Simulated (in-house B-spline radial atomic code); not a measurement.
No²⁺: [Xe] 4f14 5d10 5f14 6s2 (6p1/2)1 (6p3/2)4 10s1 (an excited or competing configuration)

All numbers are computed (Dirac-Hartree-Fock, average of the jj configuration; Fermi nucleus of rms radius 5.89892 fm) with a B-spline radial code for spherical atoms, not measured.

Screening seen three ways: the hydrogenic charge with the same mean radius, Z_r = [3n² - l(l+1)]/(2<r>), the one with the same energy, Z_e = n√(-2ε), and Slater's rules. Values are occupation-weighted means over j. An effective charge above Z reflects the relativistic contraction of the inner shells.

| shell | electrons | ε (eV) | <r> (bohr) | Z_r | Z_e | Slater |
| --- | --- | --- | --- | --- | --- | --- |
| 1s | 2 | -150420 | 0.01162 | 129.09 | 105.14 | 101.70 |
| 2s | 2 | -29493 | 0.04783 | 125.45 | 93.12 | 97.85 |
| 2p | 6 | -24200 | 0.04588 | 108.99 | 84.35 | 97.85 |
| 3s | 2 | -7793.5 | 0.1252 | 107.79 | 71.80 | 90.75 |
| 3p | 6 | -6317.4 | 0.1308 | 95.59 | 64.64 | 90.75 |
| 3d | 10 | -4944.9 | 0.1217 | 86.27 | 57.19 | 80.85 |
| 4s | 2 | -2166.6 | 0.2699 | 88.92 | 50.48 | 74.25 |
| 4p | 6 | -1672.5 | 0.2922 | 78.71 | 44.35 | 74.25 |
| 4d | 10 | -1158.4 | 0.3049 | 68.87 | 36.91 | 62.85 |
| 4f | 14 | -687.05 | 0.2943 | 61.15 | 28.42 | 51.45 |
| 5s | 2 | -539.03 | 0.5506 | 68.11 | 31.47 | 44.35 |
| 5p | 6 | -375.83 | 0.6196 | 58.91 | 26.28 | 44.35 |
| 5d | 10 | -197.24 | 0.7219 | 47.79 | 19.04 | 30.85 |
| 6s | 2 | -101.54 | 1.218 | 44.34 | 16.39 | 12.70 |
| 6p | 5 | -58.075 | 1.536 | 34.50 | 12.40 | 12.70 |
| 5f | 14 | -41.228 | 1.01 | 31.19 | 8.70 | 19.45 |
| 10s | 1 | -3.9984 | 15.39 | 9.75 | 5.42 | 3.00 |

The least bound orbital is 10s1/2 at -3.998 eV, and it is also the most diffuse (<r> = 15.39 bohr). The part-filled 6p shell lies below the filled 5f shell in orbital energy.

For the 1s electron the small component carries 16.3 % of the norm, the zero-frequency Breit interaction raises the level by 739 eV, self-energy by 541.3 eV, and vacuum polarisation lowers it by 159.3 eV.

Run time: the calculation behind this took 1.8 s (wall time) on one thread (processor not recorded).
